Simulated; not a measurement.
Job for the program: U-CCSD(T)/cc-pVDZ on CH7BO (SMILES BC.O), a point of a bond scan (R = 2.610 Å).

Input:
```yaml
crystal:
  periodic: [false, false, false]
  atoms:
    - {symbol: B, position_ang: [0.67230456, -0.24457985, -0.23167680]}
    - {symbol: H, position_ang: [1.31794256, -0.97935270, 0.46836764]}
    - {symbol: H, position_ang: [1.32603407, 0.52453290, -0.89494853]}
    - {symbol: C, position_ang: [-0.64248602, -0.83071409, -0.90081973]}
    - {symbol: H, position_ang: [-1.27088099, -0.07313833, -1.38419895]}
    - {symbol: H, position_ang: [-1.26912320, -1.39563636, -0.20494978]}
    - {symbol: H, position_ang: [-0.34904936, -1.52575781, -1.69518252]}
    - {symbol: O, position_ang: [0.04800893, 0.85380800, 1.02715023]}
    - {symbol: H, position_ang: [-1.30429266, 2.76089179, -0.13415050]}
    - {symbol: H, position_ang: [0.80724234, 1.26593675, 1.45997373]}
basis:
  gaussian:
    orbitals: cc-pVDZ
correlation: {method: ccsd_t, electrons: outside_noble_gas}
scf: {omitted_lower_state_checks: [cluster_reference]}
magnetization: {spin_polarized: true, initial_magnetization: 0}
```

Program output:

```
WARN dft: RAYON_NUM_THREADS=1 ignored (pool sized by the plan → 1); use --threads N
Functional definition: HF
these checks for a lower state are left out or cut short: cluster_reference
integrals: 0.09 GiB planned
693 factors; integrals over basis functions are off by at most 9.2e-4 eV
mean field: 0.19 GiB planned
mean field evaluation 1: about -3835.3998 eV, gradient 3.0e1 eV
mean field evaluation 2: about -3835.5023 eV, gradient 3.0e1 eV
mean field evaluation 4: about -3840.8988 eV, gradient 8.4e0 eV
mean field evaluation 8: about -3841.6127 eV, gradient 1.9e-1 eV
mean field evaluation 16: about -3842.3913 eV, gradient 4.9e0 eV
mean field evaluation 32: about -3846.0504 eV, gradient 6.1e-1 eV
mean field evaluation 64: about -3840.9652 eV, gradient 1.9e1 eV
mean field evaluation 96: about -3841.6151 eV, gradient 2.2e-2 eV
mean field -3846.16240637 eV, -141.3438614117 hartree, gradient 7.5e-6 eV, S^2 0.997857; 10 other end points of the search recorded, 0 dependent functions left out
3 core orbitals not correlated
reference -3846.16240637 eV, -141.3438614117 hartree; 10, 10 occupied and 64, 64 virtual orbitals, 693 factors
second order -10.92693534 eV of doubles, -0.00000000 eV of singles
coupled cluster: 0.40 GiB planned
cycle   1  -11.88530486 eV  change   -9.6e-1 eV  update   7.9e-2
cycle   2  -12.25728627 eV  change   -3.7e-1 eV  update   2.9e-2
cycle   3  -12.31698718 eV  change   -6.0e-2 eV  update   2.3e-2
cycle   4  -12.34733122 eV  change   -3.0e-2 eV  update   1.7e-2
cycle   5  -12.36209363 eV  change   -1.5e-2 eV  update   1.0e-2
cycle   6  -12.36988467 eV  change   -7.8e-3 eV  update   4.1e-3
cycle   7  -12.37128157 eV  change   -1.4e-3 eV  update   2.0e-3
cycle   8  -12.37212793 eV  change   -8.5e-4 eV  update   1.0e-3
cycle   9  -12.37200707 eV  change    1.2e-4 eV  update   7.1e-4
cycle  10  -12.37229214 eV  change   -2.9e-4 eV  update   6.1e-4
cycle  11  -12.37267806 eV  change   -3.9e-4 eV  update   5.2e-4
cycle  12  -12.37286102 eV  change   -1.8e-4 eV  update   3.7e-4
cycle  13  -12.37286504 eV  change   -4.0e-6 eV  update   2.1e-4
cycle  14  -12.37273991 eV  change    1.3e-4 eV  update   1.2e-4
cycle  15  -12.37269576 eV  change    4.4e-5 eV  update   8.3e-5
cycle  16  -12.37268922 eV  change    6.5e-6 eV  update   6.4e-5
cycle  17  -12.37268478 eV  change    4.4e-6 eV  update   4.5e-5
cycle  18  -12.37267916 eV  change    5.6e-6 eV  update   2.9e-5
cycle  19  -12.37268197 eV  change   -2.8e-6 eV  update   1.7e-5
coupled cluster: 0.41 GiB planned
perturbative correction -0.29960935 eV, -0.0110104405 hartree
Total energy: -3858.83469770 eV, -141.8095595282 hartree
Checks for a lower state left out: cluster_reference
```

Self-consistency was reached. Its determinant has ⟨S²⟩ = 1.00, a mixture of spin states.

Cost: around 13 core-seconds (rough).
